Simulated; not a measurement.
The gradient vanishes at this geometry of ReH5 (point group Cs).

```xyz
6

Re     0.3192     0.3002     0.1843
H     -0.2078    -0.1907     1.6672
H      1.5860    -0.4910    -0.5357
H     -0.3890     1.6122    -0.5414
H     -1.1324    -0.1060    -0.3889
H     -0.1760    -1.1248    -0.3855
```
Charge 0, spin multiplicity 1.

Problem. A frequency calculation with CCSD(T)/def2-TZVP with def2 ECPs, restricted, no frozen orbitals follows. What does it show?

Solution. Minimum. Vibrational wavenumbers (cm⁻¹): 130, 185, 819, 863, 913, 933, 968, 2121, 2123, 2135, 2238, 2264. No other multiplicity that converged ends lower. The log notes that the restricted HF determinant, a minimum among restricted ones, is lowered by spin polarisation, as is common in HF with low-lying triplets, stretched bonds or diradicals. Frozen orbitals beyond the core potentials: 0. Spin–orbit coupling is left out, which matters for heavy atoms.
